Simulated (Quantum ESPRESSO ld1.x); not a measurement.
The numbers below are computed, except where a source is named.
Species: Pa XVIII. Configuration: [Xe] 4f14 5d4 6s2 (not the ground configuration).

Code: ld1.x of Quantum ESPRESSO 7.5. Model: scalar-relativistic Kohn-Sham, LDA (Slater exchange, Perdew-Zunger correlation), spin-unpolarised, spherical densities, point nucleus.

Energy parts (hartree):
part                      energy
total                 -27093.139
kinetic                31769.793
electron-nucleus      -67580.218
Hartree                 9152.665
exchange-correlation    -435.379

Orbitals (lengths in bohr, moments of r in powers of bohr; r(max) is where P^2 peaks):
| orbital | occ. | eigenvalue (hartree) | <r^4> | r(max) | <r> | <r^2> |
|---|---|---|---|---|---|---|
| 1s | 2 | -4164.56 | 2.072e-07 | 0.0083 | 0.01387 | 0.0002697 |
| 2s | 2 | -785.986 | 0.00002854 | 0.049 | 0.05824 | 0.004037 |
| 2p | 6 | -657.423 | 0.00002574 | 0.042 | 0.05413 | 0.003592 |
| 3s | 2 | -207.160 | 0.001008 | 0.139 | 0.1502 | 0.02585 |
| 3p | 6 | -171.385 | 0.001193 | 0.141 | 0.1543 | 0.02762 |
| 3d | 10 | -139.913 | 0.0009186 | 0.116 | 0.1402 | 0.02297 |
| 4s | 2 | -61.6389 | 0.02037 | 0.309 | 0.3253 | 0.1194 |
| 4p | 6 | -49.9186 | 0.02807 | 0.329 | 0.3498 | 0.1389 |
| 4d | 10 | -37.9876 | 0.03503 | 0.332 | 0.3625 | 0.1511 |
| 4f | 14 | -25.2800 | 0.03959 | 0.290 | 0.3581 | 0.1498 |
| 5s | 2 | -22.6616 | 0.3288 | 0.634 | 0.6620 | 0.4885 |
| 5p | 6 | -18.8331 | 0.4956 | 0.699 | 0.7314 | 0.5976 |
| 5d | 4 | -14.6615 | 0.8009 | 0.775 | 0.8181 | 0.7521 |
| 6s | 2 | -11.2592 | 3.478 | 1.20 | 1.208 | 1.616 |

The highest occupied level is 6s at -306.38 eV. Summed over all electrons, <r^2> = 15.96 bohr^2, which gives a Langevin (diamagnetic) susceptibility term of -12.6 x 10^-6 cm^3/mol. The density falls to 0.001 e/bohr^3 at r = 2.22 bohr.

The calculation behind this took 0.79 s on one thread (processor not recorded).
